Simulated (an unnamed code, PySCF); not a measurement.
C₂H₅BCl₂, SMILES CCB(Cl)Cl.

Coordinates come from a B3LYP-D3(BJ)/def2-SVP optimisation. One conformer was computed; it need not be the lowest.

Vertical ionisation energy (IE) and electron affinity (EA) in eV. Rows of orbital energies are one-electron estimates. Where ΔSCF, EOM or ADC give a negative EA the extra electron is unbound and the value depends on the basis.

```tsv
level	IE	EA
−ε(HOMO), −ε(LUMO), CAM-B3LYP/def2-TZVP (PySCF)	10.29	0.05
−ε(HOMO), −ε(LUMO), PBE/def2-TZVP (PySCF)	7.48	2.18
ΔSCF, PBE0/def2-SVPD (unnamed code), final states of multiplicity 2 and 2	…	…
ΔSCF, PBE/def2-SVPD (unnamed code), final states of multiplicity 2 and 2	10.50	-0.45
```

Question: Some entries are withheld; supply them. (The exact figures need the calculation; the answer reports its results.)

Answer: 
- ΔSCF, PBE0/def2-SVPD (unnamed code), final states of multiplicity 2 and 2, IE: 11.01
- ΔSCF, PBE0/def2-SVPD (unnamed code), final states of multiplicity 2 and 2, EA: -0.45

Question: What vertical singlet–triplet gap does ΔSCF give with PBE0/def2-SVPD (unnamed code) and with PBE/def2-SVPD (unnamed code)? (The exact figures need the calculation; the answer reports its results.)

Answer: 5.57 and 5.18 eV (triplet above singlet where positive).
